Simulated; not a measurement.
Reactions of `C[SiH2][CH2][AlH][SH]`.

Gas-phase electronic energies from the program, PBE0-D4/def2-TZVP geometries. CCSD(T)/CBS is the MP2 limit (def2-TZVPP, def2-QZVPP) plus CCSD(T) − MP2 in def2-TZVPP, frozen cores. This one scheme is used for every species. DFT in def2-TZVPP. B3LYP here is the variant with VWN-RPA as its local correlation; programs differ in this. For Br, Ga outer-core shells are correlated without core-valence functions, which leaves a few kJ/mol of doubt a bond. Scalar relativity is left out up to krypton. One conformer a species, not always the lowest.

| reaction | r2SCAN-D4 (eV) | B3LYP-D4 (eV) | ωB97X-V (eV) | CCSD(T)/CBS(def2) (eV) |
| --- | --- | --- | --- | --- |
| `C[SiH2][CH2][AlH][SH]` + `O[SiH2]F` → `C[SiH2]O[SiH2]F` + `[CH3][AlH][SH]` | -1.03 | -1.09 | -1.05 | -1.04 |
| `C[SiH2][CH2][AlH][SH]` + `S[SiH2][GaH2]` → `C[SiH2]S[SiH2][GaH2]` + `[CH3][AlH][SH]` | -0.65 | -0.63 | -0.61 | -0.65 |
| `C[SiH2][CH2][AlH][SH]` + `[NH2][ZnH]` → `C[SiH2][NH][ZnH]` + `[CH3][AlH][SH]` | -0.58 | -0.59 | -0.57 | -0.58 |
| `C[SiH2][CH2][AlH][SH]` + H₂ → `[AlH2][SH]` + `C[SiH2]C` | 0.00 | -0.06 | -0.08 | -0.02 |
| `C[SiH2][CH2][AlH][SH]` + H₂O → `[OH][AlH][SH]` + `C[SiH2]C` | -1.28 | -1.29 | -1.28 | -1.22 |
| `C[SiH2][CH2][AlH][SH]` + `C#CSS` → `C#CSS[SiH2]C` + `[CH3][AlH][SH]` | -0.56 | -0.56 | -0.53 | -0.55 |
| `C[SiH2][CH2][AlH][SH]` + `OC(F)(F)F` → `C[SiH2]OC(F)(F)F` + `[CH3][AlH][SH]` | -0.87 | -0.91 | -0.89 | -0.86 |
| `C[SiH2][CH2][AlH][SH]` + HBr → `[SH][AlH][Br]` + `C[SiH2]C` | -1.58 | -1.54 | -1.56 | -1.56 |
| `C[SiH2][CH2][AlH][SH]` + `SS` → `C[SiH2]CSS` + `[AlH2][SH]` | 0.61 | 0.56 | 0.57 | 0.60 |
| `C[SiH2][CH2][AlH][SH]` + `BO` → `BOC[SiH2]C` + `[AlH2][SH]` | 1.28 | 1.18 | 1.18 | 1.29 |

Largest T1 diagnostic: 0.016, for `[NH2][ZnH]`.

Wall-clock times of runs on species here (2 to 14 atoms): PBE0-D4/def2-TZVPP single point (23 runs), 0.05 to 9.5 s each on 2 to 4 threads, plus one NVIDIA H100 GPU for 3 of the runs; PBE0-D4/def2-TZVP vibrational analysis (19 runs), 0.15 s to 4.7 min each on 2 to 4 threads, plus one NVIDIA H100 GPU for one of the runs. They ran on various AMD EPYC, Arm Neoverse and Intel Xeon processors (where recorded). Some hosts and some GPUs were shared with other jobs. The program was a development build.
